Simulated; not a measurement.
The numbers below are computed, except where a source is named.
Q: Isoelectronic series with 32 electrons, all held in the configuration [Ar] 3d10 4s2 4p2, which need not be the ground one along the series. Level of theory: Dirac Kohn-Sham, PBE, spin-unpolarised, spherical densities, point nucleus; open shells fill j = l - 1/2 first (a radial shooting solver on a logarithmic mesh with Libxc functionals). Total energies (hartree) and mean radii <r> (bohr):

ion,E (hartree),4p1/2,4s1/2
Ge,-2098.94169,2.871,2.119
Rb5+,-2974.41407,1.454,1.332
Mo10+,-4018.68859,1.052,1.004
Ag15+,-5234.89400,0.8334,0.8112
Te20+,-6627.44829,0.6921,0.6818
La25+,-8201.8382,0.5918,0.5879
Sm30+,-9964.6996,0.5162,0.5160
Ho35+,-11924.0032,0.4569,0.4590
Hf40+,-14089.3294,0.4090,0.4124
Ir45+,-16472.2515,0.3692,0.3736
Pb50+,-19086.8714,0.3356,0.3405
Fr55+,-21950.5814,0.3066,0.3119
U60+,-25085.1759,0.2813,0.2868
Bk65+,-28518.5318,0.2589,0.2645
No70+,-32287.2607,0.2388,0.2444
Cn80+,-41050.9030,0.2037,0.2092
Ts85+,-46223.8104,0.1879,0.1933

Estimate the row of Bh75+.

A: E (hartree) -36441.1230; 4p1/2 0.2205; 4s1/2 0.2261.

Time and hardware: 18 timed runs behind this needed 0.13 to 0.16 s of wall time each (median 0.13 s), on one thread (processor not recorded).
